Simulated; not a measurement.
```yaml
crystal:
  periodic: [false, false, false]
  atoms:
    - {symbol: C, position_ang: [-4.405210, 1.379002, 0.516802]}
    - {symbol: C, position_ang: [-3.812713, 0.880254, -0.804182]}
    - {symbol: C, position_ang: [-3.537520, -0.631884, -0.846454]}
    - {symbol: C, position_ang: [-2.561561, -1.161929, 0.215413]}
    - {symbol: C, position_ang: [-1.158544, -0.547272, 0.160386]}
    - {symbol: C, position_ang: [-0.174750, -1.179676, 1.151100]}
    - {symbol: C, position_ang: [1.219715, -0.535318, 1.175458]}
    - {symbol: C, position_ang: [2.001647, -0.652830, -0.142941]}
    - {symbol: Si, position_ang: [3.760844, 0.032991, -0.098960]}
    - {symbol: C, position_ang: [4.617618, -0.197434, -1.759005]}
    - {symbol: C, position_ang: [3.798251, 1.833165, 0.452427]}
    - {symbol: Cl, position_ang: [4.830746, -1.085162, 1.337879]}
    - {symbol: H, position_ang: [-5.337232, 0.831349, 0.773132]}
    - {symbol: H, position_ang: [-3.701903, 1.245283, 1.364980]}
    - {symbol: H, position_ang: [-4.656053, 2.458247, 0.466862]}
    - {symbol: H, position_ang: [-4.505899, 1.133064, -1.635822]}
    - {symbol: H, position_ang: [-2.875711, 1.438672, -1.023988]}
    - {symbol: H, position_ang: [-4.503944, -1.175068, -0.745960]}
    - {symbol: H, position_ang: [-3.147389, -0.895280, -1.855195]}
    - {symbol: H, position_ang: [-2.987386, -1.010112, 1.232789]}
    - {symbol: H, position_ang: [-2.474726, -2.264859, 0.097113]}
    - {symbol: H, position_ang: [-1.214941, 0.546968, 0.359970]}
    - {symbol: H, position_ang: [-0.765021, -0.643123, -0.876829]}
    - {symbol: H, position_ang: [-0.071361, -2.265452, 0.923368]}
    - {symbol: H, position_ang: [-0.611246, -1.127948, 2.173638]}
    - {symbol: H, position_ang: [1.115626, 0.539003, 1.450411]}
    - {symbol: H, position_ang: [1.819409, -0.997556, 1.989230]}
    - {symbol: H, position_ang: [1.473485, -0.124329, -0.969373]}
    - {symbol: H, position_ang: [2.067197, -1.718833, -0.457865]}
    - {symbol: H, position_ang: [4.625222, -1.265738, -2.055296]}
    - {symbol: H, position_ang: [4.089889, 0.377980, -2.548771]}
    - {symbol: H, position_ang: [5.667554, 0.155943, -1.716248]}
    - {symbol: H, position_ang: [4.839005, 2.213442, 0.487336]}
    - {symbol: H, position_ang: [3.220260, 2.465859, -0.253978]}
    - {symbol: H, position_ang: [3.356653, 1.948593, 1.462540]}
basis:
  gaussian: {orbitals: def2-TZVP}
magnetization: {spin_polarized: true, initial_magnetization: 2}
hamiltonian: {xc: pbe0, dispersion: d4}
scf: {omitted_lower_state_checks: [starts]}
output: {orbitals: {seedname: orbitals}}
```

```sh
$ dft run in.yaml --threads 4 --pin off --events-out ev --progress --plain --max-ram 6963MiB
```

Does this run fit into the memory that it is given?

No. It has 522 basis functions, and the program plans for 8 GiB where 7 GiB are given.

Timing: the PBE0-D4/def2-TZVP single point behind this (35 atoms in its input) lasted 13 s of wall time on 4 threads of Arm Neoverse V1. The host was shared with other jobs. The program was a development build.
